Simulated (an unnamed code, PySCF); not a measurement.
Two conformers of C2H5BO (SMILES C=CBO), B3LYP-D3(BJ)/def2-TZVP minima.
Conformer 1 (charge 0, multiplicity 1):
| atom | x (Å) | y (Å) | z (Å) |
|---|---|---|---|
| C | 1.6170 | -0.0731 | -0.0183 |
| C | 0.3838 | -0.4168 | -0.3993 |
| B | -0.8681 | 0.2470 | 0.2148 |
| O | -2.0990 | -0.1455 | -0.2132 |
| H | 1.7767 | 0.6877 | 0.7389 |
| H | 2.5098 | -0.5262 | -0.4359 |
| H | 0.2716 | -1.1847 | -1.1619 |
| H | -0.7670 | 1.0962 | 1.0567 |
| H | -2.8248 | 0.3154 | 0.2182 |
Conformer 2 (charge 0, multiplicity 1):
```xyz
9

C     -1.5531    -0.0480     0.2338
C     -0.2787    -0.3953     0.4314
B      0.8922     0.5045    -0.0392
O      2.1991     0.1805     0.1462
H     -1.8053     0.8812    -0.2659
H     -2.3877    -0.6620     0.5548
H     -0.0858    -1.3411     0.9393
H      0.6833     1.5409    -0.5956
H      2.3361    -0.6606     0.5968
```

No zero-point or thermal terms.

Frozen-core correlation. CBS: X⁻³ extrapolation of the correlation energy, Hartree–Fock from the larger set. Rows in 3-21G, 6-31G* carry no dispersion term and start afresh at each structure (6-31G* with six Cartesian d functions).

The values were computed with the unnamed code; PySCF for 3-21G rows, 6-31G* rows, the dispersion terms. Values without a source in brackets are computed.

```tsv
level	electronic energy of conformer 2 less that of conformer 1 (kcal/mol)
HF/3-21G	1.28
B3LYP/3-21G	1.22
B3LYP/6-31G*	0.99
BHLYP/def2-TZVPP	0.90
BHLYP-D3(BJ)/def2-TZVPP	0.82
CAM-B3LYP-D4/def2-TZVPP	0.85
wB97X-V/def2-TZVPP	0.82
CCSD(T)/cc-pVDZ	(withheld)
MP2/CBS(cc-pVTZ, cc-pVQZ) + ΔCCSD(T)/cc-pVTZ	(withheld)
```

**Question.** Complete the blanks.

**Answer.** 
- CCSD(T)/cc-pVDZ, electronic energy of conformer 2 less that of conformer 1 (kcal/mol): 1.04
- MP2/CBS(cc-pVTZ, cc-pVQZ) + ΔCCSD(T)/cc-pVTZ, electronic energy of conformer 2 less that of conformer 1 (kcal/mol): 0.74
